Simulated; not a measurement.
Values are calculated unless marked as measured or tabulated.
Se4+, 30 electrons, occupied as [Ar] 3d10 4s2. Level of theory: scalar-relativistic Kohn-Sham, RPBE, spin-polarised, spherical densities, finite nucleus; Fermi nuclear charge, rms radius 4.14 fm (a radial shooting solver on a logarithmic mesh with Libxc functionals).

Normalised radial functions P(r) = r R(r), r in bohr:

```
   r/bohr * 3s, o 3p, + 4s (the largest magnitude, 1.48, reaches the edge; | marks zero, & curves that meet)
 0.001921                             o+*
 0.002501                             o+*
 0.003256                             o+ *
  0.00424                             o+  *
 0.005477                             o + *
 0.007132                             o +  *
 0.009287                             |o+   *
  0.01209                             |o +   *
  0.01575                             | o+    *
   0.0205                             |  &    *
   0.0267                             |  +o   *
  0.03477                             | +   o*
  0.04527                             |+  *   o
  0.05848                            *+         o
  0.07614                       *   + |            o
  0.09915                 *       +   |             o
   0.1291              *         +    |            o
   0.1681                 *       +   |       o
   0.2189                         *  &|
    0.285                 o           |   +    *
   0.3712        o                    |       +            *
   0.4833   o                         |       +                  *
   0.6243     o                       |  +                    *
   0.8129            o           +    |               *
    1.059                +   o        |       *
    1.378            +             o  |  *
    1.795              +             o|*
    2.337                    +        &
    3.043                         +   &
    3.963                            +&
     5.16                             &
```

3s: eigenvalue -264.99 eV, 2 radial nodes at r = 0.0568, 0.239 bohr, <r> = 0.573 bohr, 90 % of the charge inside 0.854 bohr. 3p: eigenvalue -204.34 eV, 1 radial node at r = 0.214 bohr, <r> = 0.588 bohr, 90 % of the charge inside 0.900 bohr. 4s: eigenvalue -61.494 eV, 3 radial nodes at r = 0.0565, 0.232, 0.695 bohr, <r> = 1.59 bohr, 90 % of the charge inside 2.32 bohr.

Timing: the calculation behind this took 0.25 s of wall time on one thread of Intel Xeon Platinum 8259CL. The host was shared with other jobs, which can slow a run.
